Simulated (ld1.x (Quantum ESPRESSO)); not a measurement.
## boron RRKJ: all-electron and pseudo phase curves

B, norm-conserving RRKJ (Kleinman–Bylander form), made with ld1.x (Quantum ESPRESSO) 7.5 (PBEsol, scalar-relativistic). Core [He], reference 2s1 2p2. Waves: 2p (bound): rc 3.95 bohr; 3d channel at 0.1 Ry: rc 3.20 bohr; 2s (bound): rc 1.40 bohr. Local part: the s channel. Core correction: none.

The phase is arctan(r·u′/u) with u = r·R(r), unwrapped; energies in Ry, scanned from -3 to 5 Ry. A pole is an energy at which the radial function vanishes at the test radius. The pseudo phase is shifted by a multiple of π to meet the all-electron one at the reference energy, and phase errors are pseudo minus all-electron; the curves can meet again beyond the range given. Levels narrower than the energy grid can be missing from the lists of poles.

Question: For each channel, where are the poles, and over which energies does the pseudopotential scatter like the atom?

Answer:

| channel | radius (bohr) | reference energy (Ry) | poles, all-electron | poles, pseudo | unbroken range about the reference energy with phases within 0.05 rad | phase error 1 Ry above the reference energy (rad) |
| --- | --- | --- | --- | --- | --- | --- |
| s | 4.30 | -0.72 | -0.68, 1.31, 4.42 | -0.68, 1.30, 4.32 | below 2.4 | -0.008 |
| p | 4.30 | -0.30 | -0.21, 1.46, 4.25 | -0.21, 1.84 | below 0.2 | +0.418 |
| d | 4.30 | 0.10 | 1.07, 3.33 | 1.07, 3.46 | below 1.8 | +0.003 |

Phases in the d channel:

```json
{"E (Ry)": "-3.00", "all-electron": "1.440", "pseudo": "1.440"}
{"E (Ry)": "-2.76", "all-electron": "1.435", "pseudo": "1.435"}
{"E (Ry)": "-2.52", "all-electron": "1.429", "pseudo": "1.429"}
{"E (Ry)": "-2.28", "all-electron": "1.422", "pseudo": "1.422"}
{"E (Ry)": "-2.04", "all-electron": "1.414", "pseudo": "1.414"}
{"E (Ry)": "-1.80", "all-electron": "1.405", "pseudo": "1.405"}
{"E (Ry)": "-1.56", "all-electron": "1.394", "pseudo": "1.394"}
{"E (Ry)": "-1.32", "all-electron": "1.380", "pseudo": "1.380"}
{"E (Ry)": "-1.08", "all-electron": "1.363", "pseudo": "1.363"}
{"E (Ry)": "-0.84", "all-electron": "1.340", "pseudo": "1.340"}
{"E (Ry)": "-0.60", "all-electron": "1.308", "pseudo": "1.308"}
{"E (Ry)": "-0.36", "all-electron": "1.259", "pseudo": "1.259"}
{"E (Ry)": "-0.12", "all-electron": "1.172", "pseudo": "1.172"}
{"E (Ry)": "0.12", "all-electron": "0.968", "pseudo": "0.968"}
{"E (Ry)": "0.36", "all-electron": "0.176", "pseudo": "0.176"}
{"E (Ry)": "0.60", "all-electron": "-1.098", "pseudo": "-1.096"}
{"E (Ry)": "0.84", "all-electron": "-1.438", "pseudo": "-1.437"}
{"E (Ry)": "1.08", "all-electron": "-1.575", "pseudo": "-1.573"}
{"E (Ry)": "1.32", "all-electron": "-1.673", "pseudo": "-1.667"}
{"E (Ry)": "1.56", "all-electron": "-1.785", "pseudo": "-1.772"}
{"E (Ry)": "1.80", "all-electron": "-2.014", "pseudo": "-1.967"}
{"E (Ry)": "2.04", "all-electron": "-3.043", "pseudo": "-2.721"}
{"E (Ry)": "2.28", "all-electron": "-4.251", "pseudo": "-4.128"}
{"E (Ry)": "2.52", "all-electron": "-4.504", "pseudo": "-4.461"}
{"E (Ry)": "2.76", "all-electron": "-4.602", "pseudo": "-4.577"}
{"E (Ry)": "3.00", "all-electron": "-4.658", "pseudo": "-4.639"}
{"E (Ry)": "3.24", "all-electron": "-4.699", "pseudo": "-4.681"}
{"E (Ry)": "3.48", "all-electron": "-4.732", "pseudo": "-4.715"}
{"E (Ry)": "3.72", "all-electron": "-4.766", "pseudo": "-4.747"}
{"E (Ry)": "3.96", "all-electron": "-4.804", "pseudo": "-4.780"}
{"E (Ry)": "4.20", "all-electron": "-4.856", "pseudo": "-4.822"}
{"E (Ry)": "4.44", "all-electron": "-4.946", "pseudo": "-4.886"}
{"E (Ry)": "4.68", "all-electron": "-5.182", "pseudo": "-5.025"}
{"E (Ry)": "4.92", "all-electron": "-6.383", "pseudo": "-5.609"}
```

Run time: the run behind this took 1 s on one thread (processor not recorded).
